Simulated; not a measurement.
Input:

```yaml
crystal:
  periodic: [false, false, false]
  atoms:
    - { symbol: Ti, position_ang: [0.0, 0.0, 0.0] }
    - { symbol: O, position_ang: [0.0, 0.0, 2.27] }
    - { symbol: Si, position_ang: [-1.3147, -0.4067, 3.2336] }
    - { symbol: H, position_ang: [-2.239, -1.2403, 2.4704] }
    - { symbol: H, position_ang: [-0.8506, -1.1432, 4.4057] }
    - { symbol: H, position_ang: [-1.9987, 0.8095, 3.6633] }
    - { symbol: Cl, position_ang: [2.2349, 0.0, -0.7892] }
    - { symbol: Cl, position_ang: [-1.1163, 1.9339, -0.7892] }
    - { symbol: Cl, position_ang: [-1.1163, -1.9339, -0.7892] }
    - { symbol: Cl, position_ang: [1.3935, -2.1162, 0.8419] }
    - { symbol: H, position_ang: [0.7257, -1.102, 2.0419] }
basis:
  gaussian: { orbitals: def2-SVP }
hamiltonian:
  xc: hf
relax:
  f_tol: 0.15
  max_steps: 25
  restrain:
    - { distance: [0, 9], at: 2.37, k: 30.0 }
    - { distance: [10, 1], at: 1.01, k: 30.0 }
    - { distance: [0, 1], at: 3.12, k: 30.0 }
    - { distance: [10, 9], at: 2.57, k: 30.0 }
```

Launched with:

```bash
$ dft run input.yaml --threads 4 --pin off --max-ram 5120MiB --backend cpu --events-out ev --progress --plain --runs-dir out
```

Hardware: 4 threads of Arm Neoverse V1 (shared host).

Task: Roughly how long does this run take, and how much memory?

Result: 37 s, with a peak of 0.57 GiB, for 9 ionic steps.
